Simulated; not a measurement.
Born–Oppenheimer molecular dynamics of a periodic cell of 22 atoms, H₁₄CO₇ (contents 6 H2O + 1 H2CO, density as packed 0.95 g/cm³ with natural masses). It goes on from the last frame of an earlier run, with new velocities.

These are results of an electronic-structure code, DFT r2SCAN-D3(BJ), scalar-relativistic, plane waves, PAW, not measurements. Settings: cutoff 500 eV, k mesh 1x1x1, fermi-dirac smearing 0.05 eV, no spin polarisation.

```json
{
 "ensemble": "NVE (velocity Verlet)",
 "time step": "3 fs",
 "steps asked": "30",
 "starting velocities drawn for": "250 K",
 "seed": "815788"
}
```

First frame:

```xyz
22
Lattice="6.2231 0.0000 0.0000 0.0000 6.2231 0.0000 0.0000 0.0000 6.2231" Properties=species:S:1:pos:R:3
O 5.870 5.215 1.566
H 5.502 4.597 2.227
H 6.388 4.682 0.917
O -0.146 0.639 4.694
H -0.413 -0.027 4.059
H -0.013 1.423 4.170
O 3.358 2.300 4.822
H 2.546 2.619 5.207
H 3.772 1.728 5.519
O 5.334 2.989 3.116
H 4.745 2.899 3.876
H 4.880 2.372 2.488
O 4.215 1.135 1.250
H 3.454 0.691 1.611
H 4.889 0.401 1.113
O 2.707 4.974 2.794
H 1.817 4.856 3.161
H 3.272 4.317 3.277
O 1.584 4.272 5.849
C 2.315 5.220 5.793
H 1.956 6.270 5.975
H 3.355 5.138 5.609
```

Problem. What does the run give?

Solution. The calculation hadn't finished when its time ran out.

- steps done: 25
- time covered: 75 fs
- mean temperature over the second half: 43684727 K
- spread of the potential energy over the second half: 3596.7 meV per atom
- mean potential energy of the second half above the start: 4921.8 meV per atom

The conserved energy changed by up to 7.8e+06 meV per atom, so the integration failed: the time step of 3 fs is too long for the fastest motions that this run met, and the later frames carry no physical meaning.

Problem. What happens to the structure?

Solution. Mean squared displacements from the first frame to the last, about the centre of mass: O 8368.86 Å², H 268338.36 Å², C 172.88 Å². This is one draw of velocities; another would differ in detail.

Problem. How do temperature and energy run in time?

Solution. 
| time (fs) | T (K) | potential energy less start (eV) | conserved less start (meV/atom) |
| --- | --- | --- | --- |
| 0.0 | 250 | 0.000 | 0.00 |
| 3.0 | 356 | 1.022 | 59.60 |
| 6.0 | 874 | 4.728 | 291.85 |
| 9.0 | 1435 | 9.915 | 596.82 |
| 12.0 | 1725 | 8.508 | 568.70 |
| 15.0 | 1458644 | 89.715 | 184021.19 |
| 18.0 | 9375975 | 157.689 | 1163987.26 |
| 21.0 | 21124856 | 80.155 | 2610093.27 |
| 24.0 | 21091711 | 262.133 | 2614275.52 |
| 27.0 | 21247877 | 76.960 | 2625127.00 |
| 30.0 | 21520885 | 51.448 | 2657652.23 |
| 33.0 | 22025573 | 89.329 | 2721644.79 |
| 36.0 | 25023294 | 403.474 | 3105796.62 |
| 39.0 | 30728189 | 200.817 | 3800480.82 |
| 42.0 | 32286493 | 109.176 | 3988585.92 |
| 45.0 | 31780564 | 63.054 | 3924065.68 |
| 48.0 | 31354030 | 66.861 | 3871611.02 |
| 51.0 | 31477833 | 49.228 | 3886084.90 |
| 54.0 | 34156549 | 170.248 | 4222097.90 |
| 57.0 | 43836628 | 48.536 | 5410937.73 |
| 60.0 | 44527990 | 127.251 | 5499819.02 |
| 63.0 | 46548213 | 68.824 | 5746427.59 |
| 66.0 | 51199160 | 328.649 | 6332092.83 |
| 69.0 | 63292496 | 55.504 | 7811807.81 |
| 72.0 | 63309640 | 69.640 | 7814565.65 |
| 75.0 | 63403662 | 49.853 | 7825267.13 |

Run time: 17 min on 1 thread of Intel(R) Xeon(R) Platinum 8488C (Sapphire Rapids) (shared host), peak memory 0.85 GiB.
